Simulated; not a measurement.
Reaction (formal exchange of groups at the Al–O bond): `CC[O][AlH][I]` + `CC` → `C[CH2][AlH][I]` + `CCO`

Isolated molecules relaxed with PBE0-D4/def2-TZVP; ΔE leaves out vibrations. CCSD(T)/CBS adds triple-zeta CCSD(T) − MP2 to the extrapolated MP2 energy (def2 sets, frozen cores). This one scheme is used for every species. Functionals use def2-TZVPP. B3LYP here is the variant with VWN-RPA as its local correlation; programs differ in this. def2 core potentials past Kr. For I outer-core shells are correlated without core-valence functions, which leaves a few kJ/mol of doubt a bond. Each species was taken in one conformer, which may not be the lowest.

| level | ΔE (kJ/mol) | difference from CCSD(T)/CBS |
| --- | --- | --- |
| PBE-D4 | 142.1 | -9.3 |
| r2SCAN-D4 | 153.7 | 2.3 |
| PBE0-D4 | 143.9 | -7.5 |
| B3LYP-D4 | 156.5 | 5.1 |
| ωB97X-V | 151.6 | 0.2 |
| ωB97M-V | 149.9 | -1.5 |
| B2PLYP | 157.9 | 6.5 |
| PBE | 141.9 | -9.5 |
| r2SCAN | 153.4 | 2.0 |
| PBE0 | 143.6 | -7.8 |
| B3LYP | 156.1 | 4.7 |
| HF/def2-TZVPP | 164.9 | 13.5 |
| MP2/def2-TZVPP | 155.6 | 4.2 |
| SCS-MP2/def2-TZVPP | 157.9 | 6.5 |
| CCSD/def2-TZVPP | 154.3 | 2.9 |
| CCSD(T)/def2-TZVPP | 152.9 | 1.5 |
| HF/def2-QZVPP | 165.8 | 14.4 |
| MP2/def2-QZVPP | 155.0 | 3.6 |
| SCS-MP2/def2-QZVPP | 157.3 | 5.9 |
| HF/CBS(def2) | 166.0 | 14.6 |
| MP2/CBS(def2) | 154.1 | 2.7 |
| CCSD/CBS(def2) | 152.8 | 1.4 |
| CCSD(T)/CBS | 151.4 | 0 |

Largest T1 diagnostic among the species: 0.010.

In def2-TZVPP, CCSD(T) changes the Hartree–Fock value by −12.0 kJ/mol (the triples alone add −1.5 kJ/mol) and MP2 changes it by −9.3 kJ/mol.

CCSD(T)/CBS has its own doubt, a few kJ/mol and more with outer-core shells, so smaller differences from it don't rank the levels.

Wall times of runs on species here (8 to 11 atoms): PBE-D4/def2-TZVPP single point (4 runs), 0.75 to 3.5 s each on 2 to 4 threads; r2SCAN-D4/def2-TZVPP single point (4 runs), 1.1 to 7 s each on 2 to 4 threads; PBE0-D4/def2-TZVP relaxation (4 runs), 2.7 to 98 s each on 2 to 4 threads; CCSD(T)/def2-QZVPP single point, 4.8 min on 2 threads. The processor was Arm Neoverse V1 (where recorded). Some hosts were shared with other jobs. The program was a development build.
